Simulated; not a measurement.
Nudged elastic band run: Cl₂F₂H₃NZr

input.yaml

```yaml
crystal:
  periodic: [false, false, false]
  atoms:
    - { symbol: Zr, position_ang: [0.009322, -0.087173, 0.155491] }
    - { symbol: "N", position_ang: [-0.037313, -0.067579, 2.214368] }
    - { symbol: H, position_ang: [-0.897127, -0.170567, 2.741025] }
    - { symbol: H, position_ang: [0.609638, 0.47161, 2.778838] }
    - { symbol: F, position_ang: [1.771714, 0.114218, -0.510903] }
    - { symbol: F, position_ang: [-0.760264, 1.567981, -0.338682] }
    - { symbol: Cl, position_ang: [-1.533326, -1.639128, -0.739429] }
    - { symbol: Cl, position_ang: [1.367316, -2.630229, 1.280788] }
    - { symbol: H, position_ang: [0.81954, -1.757932, 2.100505] }
basis:
  gaussian: { orbitals: def2-SVP }
hamiltonian:
  xc: { name: BHLYP }
  dispersion: d4
neb:
  order_check: false
  images: 7
  f_tol: 0.05
  max_iterations: 60
  final_atoms:
    - { symbol: Zr, position_ang: [0.49417359, -0.38620681, 0.02319847] }
    - { symbol: "N", position_ang: [-0.26085389, -0.47123404, 2.32833854] }
    - { symbol: H, position_ang: [-1.19113722, -0.08023539, 2.4285237] }
    - { symbol: H, position_ang: [0.35162126, 0.06210239, 2.93572757] }
    - { symbol: F, position_ang: [1.08166935, -0.19957982, -1.77059099] }
    - { symbol: F, position_ang: [0.33595592, 1.46129445, 0.44494984] }
    - { symbol: Cl, position_ang: [-1.51329513, -1.60522816, -0.3367223] }
    - { symbol: Cl, position_ang: [2.34650276, -1.56498548, 0.93138648] }
    - { symbol: H, position_ang: [-0.29513665, -1.41472615, 2.69718969] }
  initial_path:
    images:
      - { positions_ang: [[0.009322, -0.087173, 0.155491], [-0.037313, -0.067579, 2.214368], [-0.897127, -0.170567, 2.741025], [0.609638, 0.47161, 2.778838], [1.771714, 0.114218, -0.510903], [-0.760264, 1.567981, -0.338682], [-1.533326, -1.639128, -0.739429], [1.367316, -2.630229, 1.280788], [0.81954, -1.757932, 2.100505]] }
      - { positions_ang: [[0.01011212, -0.06232061, 0.11754707], [-0.02764772, -0.05346381, 2.30167213], [-0.89343318, -0.19606087, 2.82761445], [0.67733792, 0.41386641, 2.85906154], [1.79932866, 0.08242276, -0.54510623], [-0.79273882, 1.58829814, -0.41516383], [-1.45121652, -1.73339395, -0.76940397], [1.27966175, -2.59136458, 1.17925064], [0.74809579, -1.64678249, 2.1265292]] }
      - { positions_ang: [[0.01090225, -0.03746822, 0.07960314], [-0.01798243, -0.03934862, 2.38897627], [-0.88973937, -0.22155474, 2.9142039], [0.74503784, 0.35612282, 2.93928507], [1.82694332, 0.05062752, -0.57930946], [-0.82521364, 1.60861528, -0.49164567], [-1.36910703, -1.8276599, -0.79937893], [1.19200749, -2.55250017, 1.07771328], [0.67665157, -1.53563297, 2.1525534]] }
      - { positions_ang: [[0.01169237, -0.01261583, 0.04165922], [-0.00831715, -0.02523343, 2.4762804], [-0.88604555, -0.2470486, 3.00079335], [0.81273776, 0.29837923, 3.01950861], [1.85455799, 0.01883228, -0.61351269], [-0.85768846, 1.62893241, -0.5681275], [-1.28699755, -1.92192585, -0.8293539], [1.10435324, -2.51363575, 0.97617593], [0.60520736, -1.42448346, 2.17857759]] }
      - { positions_ang: [[0.0124825, 0.01223656, 0.00371529], [0.00134813, -0.01111824, 2.56358454], [-0.88235173, -0.27254247, 3.0873828], [0.88043767, 0.24063563, 3.09973214], [1.88217265, -0.01296295, -0.64771592], [-0.89016328, 1.64924955, -0.64460933], [-1.20488806, -2.01619181, -0.85932887], [1.01669898, -2.47477133, 0.87463857], [0.53376315, -1.31333394, 2.20460179]] }
      - { positions_ang: [[0.13290527, -0.08737428, 0.00858608], [-0.06420237, -0.12614719, 2.50477304], [-0.9595481, -0.2244657, 2.92266802], [0.74823357, 0.19600232, 3.058731], [1.68204682, -0.05961717, -0.92843469], [-0.58363348, 1.60226078, -0.37221954], [-1.28198983, -1.91345089, -0.72867723], [1.34914993, -2.24732487, 0.88882555], [0.3265382, -1.33868199, 2.32774877]] }
      - { positions_ang: [[0.25332804, -0.18698512, 0.01345688], [-0.12975288, -0.24117614, 2.44596154], [-1.03674448, -0.17638893, 2.75795325], [0.61602947, 0.15136901, 3.01772986], [1.481921, -0.10627139, -1.20915345], [-0.27710368, 1.555272, -0.09982975], [-1.3590916, -1.81070998, -0.59802559], [1.68160087, -2.0198784, 0.90301252], [0.11931325, -1.36403004, 2.45089574]] }
      - { positions_ang: [[0.37375081, -0.28659597, 0.01832768], [-0.19530338, -0.35620509, 2.38715004], [-1.11394085, -0.12831216, 2.59323847], [0.48382537, 0.1067357, 2.97672872], [1.28179517, -0.15292561, -1.48987222], [0.02942612, 1.50828323, 0.17256004], [-1.43619336, -1.70796907, -0.46737394], [2.01405182, -1.79243194, 0.9171995], [-0.0879117, -1.38937809, 2.57404272]] }
      - { positions_ang: [[0.49417359, -0.38620681, 0.02319847], [-0.26085389, -0.47123404, 2.32833854], [-1.19113722, -0.08023539, 2.4285237], [0.35162126, 0.06210239, 2.93572757], [1.08166935, -0.19957982, -1.77059099], [0.33595592, 1.46129445, 0.44494984], [-1.51329513, -1.60522816, -0.3367223], [2.34650276, -1.56498548, 0.93138648], [-0.29513665, -1.41472615, 2.69718969]] }
```

Run as:

```bash
$ dft run input.yaml --threads 4 --pin off --max-ram 5120MiB --backend cpu --events-out ev --progress --plain --runs-dir out
```

Output, in part (warnings, iteration lines, the closing report on the highest movable image, with atoms numbered from 0):

```
NEB end point (image 0): max|allowed force component| = 2.293e-2 eV/Å (the criterion of neb.relax_end_points is 1.000e-2)
NEB end point (image 8): max|allowed force component| = 3.332e-3 eV/Å (the criterion of neb.relax_end_points is 1.000e-2)
NEB iter   1: max|band force component| = 4.629e0 eV/Å  barrier→ = 2.4387 eV  barrier← = 4.4801 eV  Δτ_max = 0.2000 Å  (267 SCF iters)
NEB iter   2: max|band force component| = 2.913e0 eV/Å  barrier→ = 0.5590 eV  barrier← = 2.6004 eV  Δτ_max = 0.1995 Å  (254 SCF iters)
NEB iter   3: max|band force component| = 4.572e0 eV/Å  barrier→ = 0.3267 eV  barrier← = 2.3681 eV  Δτ_max = 0.1039 Å  (227 SCF iters)
NEB iter   4: max|band force component| = 2.317e0 eV/Å  barrier→ = 0.0000 eV  barrier← = 2.0414 eV  Δτ_max = 0.1996 Å  (227 SCF iters)
NEB iter   5: max|band force component| = 5.051e0 eV/Å  barrier→ = 0.0000 eV  barrier← = 2.0414 eV  Δτ_max = 0.1005 Å  (231 SCF iters)
NEB iter   6: max|band force component| = 1.324e0 eV/Å  barrier→ = 0.0000 eV  barrier← = 2.0414 eV  Δτ_max = 0.2000 Å  (228 SCF iters)
NEB iter   7: max|band force component| = 8.980e-1 eV/Å  barrier→ = 0.0000 eV  barrier← = 2.0414 eV  Δτ_max = 0.2000 Å  (225 SCF iters)
NEB iter   8: max|band force component| = 3.448e0 eV/Å  barrier→ = 0.0000 eV  barrier← = 2.0414 eV  Δτ_max = 0.0999 Å  (234 SCF iters)
NEB iter   9: max|band force component| = 6.364e-1 eV/Å  barrier→ = 0.0000 eV  barrier← = 2.0414 eV  Δτ_max = 0.2000 Å  (230 SCF iters)
NEB iter  10: max|band force component| = 5.722e-1 eV/Å  barrier→ = 0.0000 eV  barrier← = 2.0414 eV  Δτ_max = 0.1359 Å  (224 SCF iters)
NEB iter  11: max|band force component| = 1.368e0 eV/Å  barrier→ = -0.2186 eV  barrier← = 1.8228 eV  CI = image 1  Δτ_max = 0.1826 Å  (224 SCF iters)
NEB iter  12: max|band force component| = 1.151e0 eV/Å  barrier→ = -0.0256 eV  barrier← = 2.0158 eV  CI = image 1  Δτ_max = 0.1213 Å  (224 SCF iters)
NEB iter  13: max|band force component| = 6.263e-1 eV/Å  barrier→ = 0.0272 eV  barrier← = 2.0686 eV  CI = image 1  Δτ_max = 0.0871 Å  (227 SCF iters)
NEB iter  14: max|band force component| = 3.554e-1 eV/Å  barrier→ = 0.0078 eV  barrier← = 2.0492 eV  CI = image 1  Δτ_max = 0.0437 Å  (232 SCF iters)
NEB iter  15: max|band force component| = 1.477e-1 eV/Å  barrier→ = 0.0011 eV  barrier← = 2.0425 eV  CI = image 1  Δτ_max = 0.0334 Å  (213 SCF iters)
NEB iter  16: max|band force component| = 6.824e-2 eV/Å  barrier→ = 0.0006 eV  barrier← = 2.0420 eV  CI = image 1  Δτ_max = 0.0220 Å  (198 SCF iters)
NEB iter  17: max|band force component| = 7.813e-2 eV/Å  barrier→ = -0.0001 eV  barrier← = 2.0413 eV  CI = image 1  Δτ_max = 0.0066 Å  (191 SCF iters)
NEB iter  18: max|band force component| = 4.317e-2 eV/Å  barrier→ = -0.0002 eV  barrier← = 2.0412 eV  CI = image 1  Δτ_max = 0.0000 Å  (391 SCF iters)
Total energy: -33288.17591335 eV, -1223.3179012796 hartree
Atom 0 at     0.023333    -0.112475     0.153659 Å, force     0.000547    -0.006627     0.022079 eV/Å
Atom 1 at    -0.027527    -0.092826     2.223955 Å, force     0.006806    -0.005636    -0.043250 eV/Å
Atom 2 at    -0.893836    -0.194342     2.740184 Å, force     0.004044     0.004187     0.011090 eV/Å
Atom 3 at     0.599313     0.476826     2.780429 Å, force    -0.008544     0.000116     0.010620 eV/Å
Atom 4 at     1.774199     0.109165    -0.533731 Å, force     0.000709    -0.000092     0.001170 eV/Å
Atom 5 at    -0.745254     1.550056    -0.311435 Å, force    -0.000395     0.003735    -0.000896 eV/Å
Atom 6 at    -1.532903    -1.635634    -0.762289 Å, force    -0.001670    -0.000812    -0.000947 eV/Å
Atom 7 at     1.351403    -2.601417     1.291385 Å, force    -0.003877     0.007188     0.001982 eV/Å
Atom 8 at     0.800773    -1.698152     2.099844 Å, force     0.002379    -0.002058    -0.001847 eV/Å
Dipole moment:    -0.013858     0.095697     0.773198 e Å
```

The run converged. The highest image is an end point: on this band no image between the ends rises above it. The orbitals stay closed-shell, which can raise the energy where a bond breaks towards radicals; this wasn't checked here.

Final band (atoms are numbered from 1 in the order of the input):

```
image  path coordinate (Å)  energy (kcal/mol)  Cl8–H9 (Å)  N2–H9 (Å)
    0                 0.00                0.0        1.32       1.90
    1                 0.10                0.0        1.33       1.81
    2                 0.69              -14.0        1.78       1.17
    3                 1.29              -35.1        2.21       1.02
    4                 1.88              -40.9        2.57       1.01
    5                 2.48              -42.5        2.72       1.01
    6                 3.07              -44.6        2.82       1.01
    7                 3.67              -46.6        2.94       1.01
    8                 4.26              -47.1        3.18       1.01
```

The run took 5.1 min on 4 threads of Arm Neoverse V2 (shared host), peak memory 0.34 GiB.
